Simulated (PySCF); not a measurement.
# GaSiH2NF6

The system: GaSiH2NF6, a molecule drawn as a unit of a network glass or zeolite (built as: Ga Si, F ends, N bridges); neutral, singlet. The structure, one conformer, was relaxed in the gas phase by PBE0-D3(BJ)/def2-SVP. No frequency run checks that it is a minimum.

SMILES: F[Si](F)(F)[NH2+][Ga-]([F])([F])[F]

```tsv
atom	x (Å)	y (Å)	z (Å)
F1	0.288	-0.327	2.586
Si2	0.416	-0.893	1.106
F3	-0.868	-1.740	0.745
F4	1.716	-1.799	0.969
N5	0.605	0.485	0.027
Ga6	-0.923	0.660	-1.406
F7	-0.721	-0.898	-2.177
F8	-2.248	0.908	-0.288
F9	-0.334	2.061	-2.276
H10	1.483	0.448	-0.498
H11	0.591	1.371	0.539
```

Shieldings: GIAO PBE0/pcSseg-1. Shifts are against computed references at the same level: H TMS (σ 31.27 ppm), Si TMS (σ 352.0 ppm). Core levels by delta-SCF with SCAN, pcX-2 on the ionised atom and pcseg-1 elsewhere, spin-free X2C (2p3/2 is the spin-free 2p value less a third of a first-order spin-orbit splitting); from the vacuum level, for chosen atoms.

Problem. Give the shieldings and core levels atom by atom.

Solution. 
| atoms | bonded to | σ (ppm) | δ (ppm) | core level (eV) |
| --- | --- | --- | --- | --- |
| F1 | 1 Si | 320.9 | - | 1s 694.73 |
| Si2 | 3 F + 1 N | 430.5 | -78.5 | 2p3/2 111.99 |
| F3 | 1 Si | 320.3 | - | 1s 694.55 |
| F4 | 1 Si | 320.9 | - | 1s 694.74 |
| N5 | 1 Ga + 1 Si + 2 H | 228.9 | - | 1s 408.37 |
| Ga6 | 3 F + 1 N | 1640.1 | - | - |
| F7 | 1 Ga | 380.1 | - | - |
| F8 | 1 Ga | 380.1 | - | - |
| F9 | 1 Ga | 381.5 | - | - |
| H10 H11 | 1 N | 29.21 | 2.05 | - |

Values are those of this one static structure; atoms that internal rotation interchanges would show their mean in an NMR spectrum.

Problem. By CAM-B3LYP/def2-SVPD (TDDFT singlets, Tamm-Dancoff triplets, ionisation by delta-SCF), where does absorption start, and what does vertical ionisation take?

Solution. The first singlet with intensity lies at 8.58 eV (f 0.199); what lies below it is dark. The lowest singlet lies at 8.46 eV (f 0.000), the strongest of the first 6 at 8.58 eV (f 0.199), the lowest triplet at 8.10 eV; vertical ionisation takes 13.47 eV.

Shieldings and excitations lack spin-orbit coupling, which matters at and next to atoms heavier than Zn.

Time and hardware: 3 timed runs behind this (inputs of 11 atoms) took 41 s to 7.3 min of wall time each, on one thread of Arm Neoverse V1. For example: PBE0/pcSseg-1 NMR shielding, 41 s; TDDFT CAM-B3LYP/def2-SVPD, 7.3 min. The times give a sense of scale, and aren't a controlled comparison. The hosts were shared, so the times are rough.
